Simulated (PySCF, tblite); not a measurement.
Species: C4H11N2Si (doublet state).
SMILES with atom numbers: `[H]/[C:1]=[CH:2]\[C@@H:3]([CH3:4])[NH:5][SiH2:6][NH2:7]` (hydrogens: H8 on C1; H9 on C2; H10 on C3; H11, H12, H13 on C4; H14 on N5; H15, H16 on Si6; H17, H18 on N7)

Geometry (GFN2-xTB, Å), atoms numbered from 1 in this order:
```xyz
18
C4H11N2Si angstrom
C     -2.2800   -1.6882   -0.0786
C     -1.5876   -0.8380    0.5950
C     -0.8741    0.4053    0.0076
C     -1.4207    1.6525    0.6968
N      0.5394    0.3001    0.1716
Si     1.5361   -0.6630   -0.8527
N      3.1035   -0.4177   -0.1758
H     -2.5591   -1.7978   -1.1033
H     -1.4267   -0.9370    1.6610
H     -1.0832    0.4436   -1.0647
H     -2.4940    1.7295    0.5417
H     -0.9397    2.5404    0.2911
H     -1.2250    1.6090    1.7671
H      0.8107    0.3603    1.1433
H      1.2921   -0.1469   -2.2078
H      1.3268   -2.1126   -0.8097
H      3.8562   -0.9629   -0.5603
H      3.4166    0.5296   -0.0341
```

Jobs on this species (18 atoms, 63 electrons) with PySCF (density fitting) and tblite. Hardware of each: an Arm Neoverse V2 with one thread, on a shared host. The host was shared with other jobs, so the times are rough.

```csv
level and settings,work,basis functions,SCF cycles,wall time
"UKS B3LYP, pcH-1 on C H N Si, non-relativistic, mean-field spin-orbit, GIAO","unrestricted SCF, g, hyperfine, density and orbital grids written",295,?,?
GFN2-xTB,L-BFGS relaxation,–,–,–
GFN2-xTB,Hessian by finite differences,–,–,–
```

Question: Fill in the missing figures.

Answer: 
- UKS B3LYP, pcH-1 on C H N Si, non-relativistic, mean-field spin-orbit, GIAO; unrestricted SCF, g, hyperfine, density and orbital grids written: 95 s, 15 SCF cycles
